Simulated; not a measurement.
Results of the Gaussian-basis code of the program.

A structure relaxed at PBE0-D4/def2-TZVP, charge 0, multiplicity 1:

```xyz
13

C    -0.091    2.227   -0.301
N     0.859    1.184   -0.151
Mo    1.462   -0.407    0.069
F     2.412   -0.881   -1.471
F     2.380   -0.453    1.698
N     0.108   -1.453    0.197
C    -1.252   -1.853    0.238
H    -1.118    1.850   -0.262
H     0.057    2.732   -1.262
H     0.038    2.968    0.494
H    -1.472   -2.337    1.195
H    -1.455   -2.574   -0.561
H    -1.929   -1.001    0.116
```

Give its formula and SMILES.

C2H6F2MoN2, `C[N]=[Mo]([F])([F])=[N]C`.

Point group (tolerance 0.08 Å, 0.16 Å for H)?

C2v.

Summarise the bond lengths by kind.

2 × C–N 1.419 Å; 6 × C–H 1.095 Å; 2 × Mo–N 1.716 Å; 2 × F–Mo 1.870 Å.

Wall-clock time of a run on this molecule: PBE0-D4/def2-TZVP vibrational analysis, 2.7 min. It ran on one NVIDIA H100 GPU, with 2 threads of AMD EPYC 7R13. Shared host and GPU; development build.
